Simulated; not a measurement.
The nobelium ion No3+, 99 electrons, occupied as [Rn] 5f13. Calculated with a radial shooting solver on a logarithmic mesh with Libxc functionals: Dirac Kohn-Sham, BP86, spin-unpolarised, spherical densities, point nucleus; open shells are shared between the two j in proportion to 2j + 1.

Unscreened Slater integrals over Kohn-Sham orbitals (hartree). Large and small components are both included. Empty in this configuration: 7s1/2.

\begin{tabular}{lr}
integral & value \\ \hline
F0(5f7/2,5f7/2) & 0.88900 \\
F2(5f7/2,5f7/2) & 0.43945 \\
F4(5f7/2,5f7/2) & 0.28680 \\
F6(5f7/2,5f7/2) & 0.21062 \\
F0(5f7/2,5f5/2) & 0.90246 \\
F2(5f7/2,5f5/2) & 0.44647 \\
F4(5f7/2,5f5/2) & 0.29161 \\
G2(5f7/2,5f5/2) & 0.44562 \\
G4(5f7/2,5f5/2) & 0.29116 \\
G6(5f7/2,5f5/2) & 0.21393 \\
F0(5f7/2,6p3/2) & 0.65939 \\
F2(5f7/2,6p3/2) & 0.27439 \\
G2(5f7/2,6p3/2) & 0.16367 \\
G4(5f7/2,6p3/2) & 0.12263 \\
F0(5f7/2,6p1/2) & 0.75100 \\
G4(5f7/2,6p1/2) & 0.18093 \\
F0(5f7/2,7s1/2) & 0.39882 \\
G3(5f7/2,7s1/2) & 0.025157 \\
F0(5f5/2,5f5/2) & 0.91653 \\
F2(5f5/2,5f5/2) & 0.45424 \\
F4(5f5/2,5f5/2) & 0.29702 \\
F0(5f5/2,6p3/2) & 0.66421 \\
F2(5f5/2,6p3/2) & 0.27069 \\
G2(5f5/2,6p3/2) & 0.15471 \\
G4(5f5/2,6p3/2) & 0.11695 \\
F0(5f5/2,6p1/2) & 0.75830 \\
G2(5f5/2,6p1/2) & 0.24058 \\
F0(5f5/2,7s1/2) & 0.40003 \\
G3(5f5/2,7s1/2) & 0.023800 \\
F0(6p3/2,6p3/2) & 0.57074 \\
F2(6p3/2,6p3/2) & 0.31279 \\
F0(6p3/2,6p1/2) & 0.61641 \\
G2(6p3/2,6p1/2) & 0.30474 \\
F0(6p3/2,7s1/2) & 0.37782 \\
G1(6p3/2,7s1/2) & 0.057950 \\
F0(6p1/2,6p1/2) & 0.68154 \\
F0(6p1/2,7s1/2) & 0.38773 \\
G1(6p1/2,7s1/2) & 0.030059 \\
F0(7s1/2,7s1/2) & 0.31707 \\
\end{tabular}

Cost: the calculation behind this needed 0.25 s of wall time on one thread of Arm Neoverse V2. The host was shared with other jobs, which can slow a run.
